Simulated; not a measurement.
Task: Coulomb parameter of the 4d shell of neutral zirconium in the model configuration [Kr] 4d1 5s2 5p1, as a second difference U = [E(n + 0.5) + E(n - 0.5) - 2 E(n)] / (0.5)^2 with all orbitals relaxed. "Bare": the charge of the atom changes with n. "Screened": the 5p shell takes up the change at fixed total charge, which measures U(4d,4d) + U(5p,5p) - 2 U(4d,5p). All-electron calculation, scalar-relativistic Kohn-Sham, PBE, spin-unpolarised, spherical densities, point nucleus. Program: a radial shooting solver on a logarithmic mesh with Libxc functionals. Estimate both.

Result: U(bare) = 7.919 eV, U(screened by 5p) = 1.946 eV, against the Slater integral F0(4d,4d) = 11.982 eV with frozen orbitals. The step up makes a negative ion, whose loosely bound charge lowers the bare value.

Run times: 5 timed runs behind this took 0.11 to 0.16 s of wall time each (median 0.13 s), on one thread (processor not recorded).
